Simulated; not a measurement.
Results of a calculation; reference values are marked as such.
Task: Ionisation of Ac+, [Rn] 7s2, to Ac2+, [Rn] 7s1, under several functionals. Scalar-relativistic Kohn-Sham, spin-polarised, spherical densities, finite nucleus; open shells are filled with parallel spins first (spin-orbit coupling, left out, can overturn this in heavy ions); a radial shooting solver on a logarithmic mesh with Libxc functionals. Known Delta-SCF values: BLYP 11.756 eV; SOGGA 11.620 eV; B86b exchange with PBE correlation 11.762 eV. What does r2SCAN give, and what is its highest occupied eigenvalue?

Result: 11.323 eV by Delta-SCF; the 7s eigenvalue is -9.273 eV. NIST: 11.75 eV (semi-empirical).

Run times: 12 timed runs behind this took 0.47 to 0.6 s of wall time each (median 0.55 s), on one thread (processor not recorded).
